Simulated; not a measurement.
Ra LXXXI, configuration [He] 2s2 2p4. Calculated with a radial shooting solver on a logarithmic mesh with Libxc functionals: scalar-relativistic Kohn-Sham, exchange-only LDA, spin-polarised, spherical densities, point nucleus; open shells are filled with parallel spins first (spin-orbit coupling, left out, can overturn this in heavy ions).

Unscreened Slater integrals over Kohn-Sham orbitals (hartree). They are taken over the spin-up orbitals. Empty in this configuration: 3s.

integral     value
F0(2p,2p)   16.634
F2(2p,2p)   7.8491
F0(2p,2s)   15.698
G1(2p,2s)   9.0722
F0(2p,1s)   22.719
G1(2p,1s)   4.3732
F0(2p,3s)   8.1937
G1(2p,3s)  0.89179
F0(2s,2s)   15.136
F0(2s,1s)   21.614
G0(2s,1s)   2.3371
F0(2s,3s)   8.0772
G0(2s,3s)  0.72665
F0(1s,1s)   65.909
F0(1s,3s)   9.6357
G0(1s,3s)  0.56211
F0(3s,3s)   6.2885

Derived for the open shells (J is the average intra-shell exchange parameter used in DFT+U). 2p: J = F2/5 = 1.570 hartree.

Timing: the run behind this took 0.08 s of wall time on one thread (processor not recorded).
